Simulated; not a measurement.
GaMe3 (C3H9Ga), 13 atoms. Hardware: 2 threads of Intel Xeon Platinum 8488C on a shared host.

Correlated methods freeze 12 core orbitals; core or outer-core shells of Ga are correlated, in sets that lack core-valence functions.

(1) How many basis functions does each of these runs have, and roughly what does it cost? PBE0-D4/def2-SVP, charge 0 singlet, energy with a search over starts; B97M-V/def2-TZVP, charge 0 singlet, energy, from earlier orbitals; PBE-D4/def2-SVP, charge 0 singlet, energy, from earlier orbitals; ωB97M-V/def2-TZVP, charge 0 singlet, energy, from earlier orbitals; PBE0-D4/def2-SVP, charge 0 singlet, relaxation, 4 steps; B2PLYP/def2-TZVP, charge 0 singlet, energy, from earlier orbitals; HF/STO-3G, charge 0 singlet, energy; PBE0-D4/def2-SVP, charge 0 singlet, energy, from earlier orbitals; MP2/def2-TZVP, charge 0 singlet, energy, from earlier orbitals; r2SCAN-D4/def2-TZVP, charge 0 singlet, energy, from earlier orbitals; PBE0-D4/def2-TZVP, charge 0 singlet, energy, from earlier orbitals; PBE-D4/def2-TZVP, charge 0 singlet, energy and forces, from earlier orbitals.

Answers

(1) Other jobs shared the machine, so times can vary by a factor of up to 3. A dash marks memory too small to be measured apart from the calling script's.

```tsv
run	functions	fitting or Cholesky vectors	wall time	peak host memory (GiB)
HF/STO-3G, charge 0 singlet, energy	42	517	0.25 s	–
PBE-D4/def2-SVP, charge 0 singlet, energy, from earlier orbitals	119	1351	1.4 s	–
PBE0-D4/def2-SVP, charge 0 singlet, energy, from earlier orbitals	119	1385	1.7 s	–
MP2/def2-TZVP, charge 0 singlet, energy, from earlier orbitals	195	1358	3 s	–
PBE-D4/def2-TZVP, charge 0 singlet, energy and forces, from earlier orbitals	195	1304	3.3 s	–
PBE0-D4/def2-SVP, charge 0 singlet, energy with a search over starts	119	1385	3.4 s	–
r2SCAN-D4/def2-TZVP, charge 0 singlet, energy, from earlier orbitals	195	1304	3.7 s	–
PBE0-D4/def2-TZVP, charge 0 singlet, energy, from earlier orbitals	195	1349	3.8 s	–
B2PLYP/def2-TZVP, charge 0 singlet, energy, from earlier orbitals	195	1358	4.9 s	–
B97M-V/def2-TZVP, charge 0 singlet, energy, from earlier orbitals	195	1304	7.5 s	–
ωB97M-V/def2-TZVP, charge 0 singlet, energy, from earlier orbitals	195	1339	8.5 s	0.62
PBE0-D4/def2-SVP, charge 0 singlet, relaxation, 4 steps	119	1313	11 s	–
```
